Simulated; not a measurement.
CH$_{9}$N$_{3}$Sn (`[CH3][Sn]([NH2])([NH2])[NH2]`), relaxed with RKS PBE0-D4/def2-TZVP from a PBE-D4/def2-SVP geometry. The force threshold is 0.005 eV/Å; the program also tests the step.

Total charge 0; spin multiplicity 1. Sn takes the def2 core potential.

Start:

```xyz
14

C     1.984    0.145   -0.262
Sn   -0.159   -0.054   -0.002
N    -1.068   -1.889   -0.268
N    -0.573    0.310    2.003
N    -1.079    1.067   -1.486
H     2.236    1.189   -0.532
H     2.496   -0.127    0.681
H     2.324   -0.527   -1.073
H    -0.738   -2.551    0.449
H    -0.814   -2.298   -1.178
H    -1.582    0.462    2.145
H    -0.110    1.175    2.320
H    -0.813    2.061   -1.425
H    -2.103    1.037   -1.371
```

Task: How much energy does the relaxation release, and in how many steps? (Best estimate.)

Result: the program gave: 2.83 kcal/mol, in 22 steps, 5 of them rejected.

Task: Which bonds change most? (Estimate.)

Result: The calculation gave: Sn2–N4 from 2.079 to 2.029 Å; Sn2–N3 from 2.065 to 2.018 Å; Sn2–N5 from 2.075 to 2.029 Å; C1–Sn2 from 2.169 to 2.132 Å.

Task: Give the relaxed structure. (Best estimate.)

Result: Computed: 
```xyz
14

C     1.968    0.163   -0.256
Sn   -0.137   -0.046    0.012
N    -1.023   -1.848   -0.183
N    -0.556    0.378    1.951
N    -1.052    0.991   -1.474
H     2.260    1.208   -0.146
H     2.494   -0.431    0.492
H     2.248   -0.178   -1.252
H    -0.722   -2.537    0.493
H    -0.952   -2.252   -1.107
H    -1.545    0.359    2.167
H    -0.179    1.252    2.291
H    -0.743    1.947   -1.584
H    -2.061    0.995   -1.405
```

Wall times of runs on this molecule (14 atoms): PBE0-D4/def2-SVP single point, 1.4 s; PBE0-D4/def2-TZVP relaxation, 75 s; PBE0-D4/def2-TZVP vibrational analysis, 5.1 min. They ran on 4 threads of Intel Xeon Platinum 8488C. The hosts were shared, so the times are rough. The program was a development build.
